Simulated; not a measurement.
Results of a calculation; reference values are marked as such.
Q: Coherent X-ray form factor from a spherical all-electron density. Level of theory: Dirac Kohn-Sham, PBEsol, spin-unpolarised, spherical densities, finite nucleus; Fermi nuclear charge, rms radius of each element as measured or else 0.836 A^(1/3) + 0.57 fm (a radial shooting solver on a logarithmic mesh with Libxc functionals).

sin(theta)/lambda (1/angstrom)  f0 (electrons)
0.05                                    99.976
0.1                                     97.170
0.15                                    93.172
0.2                                     88.553
0.25                                    83.713
0.3                                     78.915
0.4                                     70.058
0.5                                     62.594
0.6                                     56.478
0.8                                     47.236
1                                       40.571
1.25                                    34.306
1.5                                     29.294
2                                       21.528

The species is in the configuration that NIST lists as its ground one. Which atom or ion scatters so?

A: The lawrencium ion Lr2+, [Rn] 5f14 7s1. Extrapolating in s^2 from the first two rows gives f0(0) = 100.9, near the electron count 101; among species with that count, the fall with angle is slower the higher Z, and the table is that of Z = 103; from so few rows the species is fixed only to a neighbour or two.

Run time: the calculation behind this took 0.27 s of wall time on one thread (processor not recorded).
